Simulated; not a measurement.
Born–Oppenheimer molecular dynamics of FGeH5 (7 atoms, charge 0, multiplicity 1). It starts at the highest image of a converged band. Of that band: Neighbouring images differ by up to 1.2 eV, so the band resolves the path poorly. A vibrational analysis at the climbing image gives one clearly imaginary mode, 1168i cm⁻¹: a first-order saddle point.

These are results of RKS B3LYP-D4/def2-SVP, not measurements.

```
ensemble                      : NVE (velocity Verlet)
time step                     : 0.5 fs
steps asked                   : 200
starting velocities drawn for : 300 K
seed                          : 10873
```

First frame:

```xyz
7
Properties=species:S:1:pos:R:3
Ge -0.141 0.022 -0.100
F -0.196 -0.214 1.976
H 1.381 0.084 0.155
H -0.527 1.291 -0.889
H -0.518 -1.298 -0.790
H -1.815 0.146 0.710
H -1.254 -0.032 1.532
```

(1) What does the run give?

(2) What happens to the structure?

(3) How do temperature and energy run in time?

Results:

(1) All steps were run.

```yaml
steps_done: 200
time_covered: 100 fs
mean_temperature_over_the_second_half: 2292 K
spread_of_the_potential_energy_over_the_second_half: 7.2 meV per atom
mean_potential_energy_of_the_second_half_above_the_start: -183.9 meV per atom
```

The conserved energy stayed within 0.12 meV per atom of its start (net change -0.015 meV per atom), so the integration is sound. The kinetic energy rose, since the run started high on the potential surface and went downhill. It ends in pieces (FH + GeH4), so much of that is their flight and rotation, not heat. A run of 0.1 ps of so small a system gives no equilibrium averages. The orbitals stay closed-shell, which can raise the energy where a bond breaks towards radicals; this wasn't checked here.

(2) Between its relaxed ends the band would form Ge1–H6, F2–H7 and break Ge1–F2, H6–H7. These pairs go: Ge1–H6 1.86 → 1.52 Å, F2–H7 1.16 → 0.91 Å, Ge1–F2 2.09 → 4.87 Å, H6–H7 1.01 → 6.14 Å. In the last frame they stand as after the step (other bonds may differ from the relaxed reactants and products). It ends as FH + GeH4. Pairs count as bonded within 1.25 times the sum of covalent radii (0.12 Å more for H–H). Another seed would give other details.

(3) 
```tsv
time (fs)	T (K)	potential energy less start (eV)	conserved less start (meV/atom)
0	300	0.000	0.00
8	127	0.112	0.05
16	699	-0.258	0.04
24	1325	-0.663	-0.01
32	1884	-1.024	-0.04
40	2305	-1.297	-0.09
48	2356	-1.329	-0.10
56	2420	-1.371	-0.08
64	2412	-1.365	-0.08
72	2252	-1.262	-0.05
80	2398	-1.356	-0.06
88	2227	-1.245	-0.01
96	2229	-1.247	0.00
```

Time of the run: 5.5 min on 2 threads of Intel(R) Xeon(R) Platinum 8259CL CPU @ 2.50GHz (Skylake/Cascade Lake), with other jobs on the host, peak memory 0.16 GiB.
